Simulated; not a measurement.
cis-[Co(NCS)2(en)2]+ (C6H16CoN6S2⁺). Charge 1, multiplicity 1. Geometry PBE-D4/def2-SVP; atoms count from 1.

Cartesian coordinates in Å:
```
Co 0.036 -0.050 0.252
N -0.973 -1.067 1.493
C -0.729 -1.713 2.498
S -0.509 -2.587 3.809
N 1.407 0.418 1.476
C 1.500 0.500 2.690
S 1.720 0.646 4.258
N -1.506 -0.396 -1.039
C -2.637 0.465 -0.588
C -2.069 1.810 -0.159
N -0.987 1.535 0.812
H -1.321 -0.243 -2.042
H -1.783 -1.384 -0.938
H -3.416 0.580 -1.369
H -3.095 -0.040 0.285
H -1.636 2.354 -1.024
H -2.862 2.460 0.270
H -1.375 1.221 1.718
H -0.406 2.362 1.013
N 1.073 -1.658 -0.206
C 1.829 -1.434 -1.459
C 2.339 -0.001 -1.422
N 1.184 0.899 -1.142
H 1.714 -1.732 0.603
H 0.520 -2.527 -0.220
H 2.666 -2.154 -1.578
H 1.141 -1.590 -2.317
H 3.049 0.119 -0.580
H 2.865 0.270 -2.360
H 0.722 1.171 -2.023
H 1.538 1.767 -0.713
```

Single mean-field runs in def2-TZVP are fitted with def2-universal-jkfit. The restricted singlet is unstable towards broken spin symmetry in Hartree–Fock (as tested in another run); at PBE0-D4/def2-TZVP this wasn't settled.

(1) Estimate the Mulliken populations of the heavy atoms from the PBE0/def2-TZVP orbitals of the program.

(2) And the Mayer bond orders between heavy atoms (over 0.3)?

Answers

(1) 
```tsv
atom	charge (e)	d electrons
Co1	0.03	7.69
N2	-0.28	–
C3	0.02	–
S4	-0.12	–
N5	-0.28	–
C6	0.03	–
S7	-0.12	–
N8	-0.29	–
C9	-0.21	–
C10	-0.19	–
N11	-0.26	–
N20	-0.26	–
C21	-0.19	–
C22	-0.21	–
N23	-0.29	–
```
Mulliken values depend strongly on the basis.

(2) Co1–N2 0.69 (1.90 Å); Co1–N5 0.70 (1.90 Å); Co1–N8 0.58 (2.04 Å); Co1–N11 0.62 (1.97 Å); Co1–N20 0.62 (1.97 Å); Co1–N23 0.59 (2.04 Å); N2–C3 2.16 (1.22 Å); C3–S4 2.06 (1.59 Å); N5–C6 2.16 (1.22 Å); C6–S7 2.06 (1.59 Å); N8–C9 0.97 (1.49 Å); C9–C10 1.02 (1.52 Å); C10–N11 0.94 (1.48 Å); N20–C21 0.94 (1.48 Å); C21–C22 1.02 (1.52 Å); C22–N23 0.97 (1.49 Å).
